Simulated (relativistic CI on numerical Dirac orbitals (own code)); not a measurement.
**Line list: Electric-dipole lines, Ds³⁷⁺**

These numbers are calculated, not measured: Dirac-Coulomb-Breit CI, KLI orbitals optimised for each configuration, a model potential for QED, unscaled Slater integrals (own radial code, finite nucleus).

Configuration list (outside the closed core [Kr] 4d10 4f14): 5s2 5p6 5d5, 5s2 5p6 5d4 5f, 5s2 5p5 5d6, 5s2 5p6 5d3 5f 6s, 5s2 5p6 5d4 6p, 5s2 5p6 5d3 6s 6p, 5s2 5p6 5d3 6s2, 5s2 5p6 5d2 5f 6s2, 5s2 5p6 5d2 6s2 6p, 5p6 5d7, 5p5 5d8. Double excitations out of closed p, d and f shells are left out; levels of such configurations are missing from the list, as are those of other unlisted configurations, and high levels can miss mixing partners.

```tsv
λ vac (nm)	Lower	Upper	A (s⁻¹)	E lower (eV)	E upper (eV)
4.7267	5s2 5p6 5d5 2D_5/2 [1]	5s2 5p6 5d4 5f 4G°_5/2 [148]	4.64e+11	0.000	262.305
4.7311	5s2 5p6 5d5 2D_5/2 [1]	5s2 5p6 5d4 5f 2D°_5/2 [147]	7.74e+12	0.000	262.062
4.7387	5s2 5p6 5d5 2D_5/2 [1]	5s2 5p6 5d4 5f 4D°_3/2 [146]	4.31e+11	0.000	261.644
4.7394	5s2 5p6 5d5 2D_5/2 [1]	5s2 5p6 5d4 5f 2F°_7/2 [145]	3.42e+12	0.000	261.603
4.7430	5s2 5p6 5d5 2D_5/2 [1]	5s2 5p6 5d4 5f 4D°_7/2 [144]	4.07e+12	0.000	261.404
4.7510	5s2 5p6 5d5 2D_5/2 [1]	5s2 5p6 5d4 5f 2P°_3/2 [141]	6.48e+12	0.000	260.965
5.1253	5s2 5p6 5d5 6S_5/2 [2]	5s2 5p6 5d4 5f 2F°_7/2 [197]	5.74e+11	30.289	272.195
5.2116	5s2 5p6 5d5 4G_7/2 [3]	5s2 5p6 5d4 5f 2F°_7/2 [197]	3.53e+11	34.293	272.195
5.2410	5s2 5p6 5d5 2H_11/2 [5]	5s2 5p6 5d4 5f 2G°_9/2 [195]	3.95e+11	35.166	271.733
5.6372	5s2 5p6 5d5 6S_5/2 [2]	5s2 5p6 5d4 5f 2F°_7/2 [121]	1.59e+11	30.289	250.228
5.6772	5s2 5p6 5d5 4G_7/2 [3]	5s2 5p6 5d4 5f 2H°_9/2 [126]	2.01e+11	34.293	252.681
5.6785	5s2 5p6 5d5 6S_5/2 [2]	5s2 5p6 5d4 5f 4D°_7/2 [118]	2.30e+11	30.289	248.629
5.7209	5s2 5p6 5d5 2H_11/2 [5]	5s2 5p6 5d4 5f 2H°_11/2 [124]	1.45e+11	35.166	251.890
5.7433	5s2 5p6 5d5 2G_9/2 [6]	5s2 5p6 5d4 5f 2H°_9/2 [126]	1.83e+11	36.803	252.681
5.7563	5s2 5p6 5d5 6S_5/2 [2]	5s2 5p5 5d6 2F°_7/2 [110]	1.90e+11	30.289	245.678
5.7644	5s2 5p6 5d5 2G_9/2 [6]	5s2 5p6 5d4 5f 2H°_11/2 [124]	3.82e+11	36.803	251.890
5.7743	5s2 5p6 5d5 2H_11/2 [5]	5s2 5p6 5d4 5f 2G°_9/2 [120]	2.17e+11	35.166	249.883
5.7783	5s2 5p6 5d5 4D_3/2 [4]	5s2 5p6 5d4 5f 2F°_5/2 [119]	2.30e+11	34.787	249.355
5.7846	5s2 5p6 5d5 4G_7/2 [3]	5s2 5p6 5d4 5f 4D°_7/2 [118]	2.54e+11	34.293	248.629
5.7874	5s2 5p6 5d5 2D_5/2 [7]	5s2 5p6 5d4 5f 4D°_5/2 [125]	2.65e+11	38.044	252.276
5.8016	5s2 5p6 5d5 4P_1/2 [8]	5s2 5p6 5d4 5f 2D°_3/2 [128]	5.17e+11	39.392	253.100
5.8043	5s2 5p6 5d5 2F_7/2 [9]	5s2 5p6 5d4 5f 2G°_7/2 [127]	4.37e+11	39.425	253.032
5.8122	5s2 5p6 5d5 2D_3/2 [10]	5s2 5p6 5d4 5f 4F°_3/2 [131]	4.31e+11	45.354	258.673
5.8139	5s2 5p6 5d5 2F_7/2 [9]	5s2 5p6 5d4 5f 2H°_9/2 [126]	1.95e+11	39.425	252.681
5.8249	5s2 5p6 5d5 2F_7/2 [9]	5s2 5p6 5d4 5f 4D°_5/2 [125]	4.04e+11	39.425	252.276
5.8269	5s2 5p6 5d5 2H_11/2 [5]	5s2 5p6 5d4 5f 2I°_13/2 [117]	4.27e+11	35.166	247.945
5.8333	5s2 5p6 5d5 4G_7/2 [3]	5s2 5p6 5d4 5f 2D°_5/2 [114]	1.70e+11	34.293	246.838
5.8394	5s2 5p6 5d5 4G_7/2 [3]	5s2 5p6 5d4 5f 4G°_9/2 [113]	1.78e+11	34.293	246.618
5.8419	5s2 5p6 5d5 2D_5/2 [7]	5s2 5p6 5d4 5f 2P°_3/2 [122]	4.08e+11	38.044	250.279
5.8432	5s2 5p6 5d5 2D_5/2 [7]	5s2 5p6 5d4 5f 2F°_7/2 [121]	2.69e+11	38.044	250.228
5.8531	5s2 5p6 5d5 2G_9/2 [6]	5s2 5p6 5d4 5f 4D°_7/2 [118]	2.80e+11	36.803	248.629
5.8632	5s2 5p6 5d5 2D_3/2 [10]	5s2 5p6 5d4 5f 4G°_5/2 [129]	3.48e+11	45.354	256.816
5.8635	5s2 5p6 5d5 2H_11/2 [5]	5s2 5p6 5d4 5f 4G°_9/2 [113]	1.80e+11	35.166	246.618
5.8745	5s2 5p6 5d5 4G_7/2 [3]	5s2 5p5 5d6 4F°_5/2 [109]	1.91e+11	34.293	245.347
5.8776	5s2 5p6 5d5 2H_11/2 [5]	5s2 5p6 5d4 5f 4H°_11/2 [112]	2.77e+11	35.166	246.110
5.8815	5s2 5p6 5d5 2D_5/2 [1]	5s2 5p6 5d4 5f 4G°_7/2 [48]	3.52e+11	0.000	210.803
5.9076	5s2 5p6 5d5 6S_5/2 [2]	5s2 5p5 5d6 4P°_5/2 [98]	1.54e+11	30.289	240.162
5.9358	5s2 5p6 5d5 2G_9/2 [6]	5s2 5p5 5d6 2F°_7/2 [110]	3.41e+11	36.803	245.678
5.9382	5s2 5p6 5d5 2H_11/2 [5]	5s2 5p5 5d6 2G°_9/2 [105]	2.37e+11	35.166	243.958
5.9529	5s2 5p6 5d5 2H_11/2 [5]	5s2 5p5 5d6 2G°_9/2 [104]	1.21e+11	35.166	243.442
5.9655	5s2 5p6 5d5 4G_7/2 [3]	5s2 5p5 5d6 4F°_7/2 [102]	1.99e+11	34.293	242.128
5.9668	5s2 5p6 5d5 6S_5/2 [2]	5s2 5p5 5d6 6P°_3/2 [92]	2.71e+11	30.289	238.080
6.0225	5s2 5p6 5d5 4G_7/2 [3]	5s2 5p5 5d6 4P°_5/2 [98]	1.64e+11	34.293	240.162
6.0369	5s2 5p6 5d5 2D_5/2 [1]	5s2 5p5 5d6 2D°_5/2 [47]	4.21e+11	0.000	205.379
6.0469	5s2 5p6 5d5 2D_5/2 [1]	5s2 5p5 5d6 2P°_3/2 [46]	2.84e+11	0.000	205.037
```

Terms are leading LS components. Brackets give the number of a level in order of energy, since labels repeat. The list gives strong lines, with weight on those to low levels, without lines whose two gauges differ by over a factor of 2.5, among the lowest 200 of 1569 levels, so that lines to higher ones, which can be the strongest, are missing. Levels whose partners in the same complex of configurations lie outside the list can be far off, and so can their lines. Rates are taken at the computed energies, electric ones in the length gauge.

At this charge energies of transitions that change n are usually good to better than 1 %, and those within a shell (Δn = 0) to a few per cent. Terms inside the open d or f shell come out 10 to 20 % too wide with unscaled integrals.

LS names give the leading component of a level, which can be under half, so a name can repeat, a term be missing and a line seem to break the LS rules.

The calculation behind this took 2.2 s on one thread of Arm Neoverse N1. The host was shared with other jobs, which can slow a run.
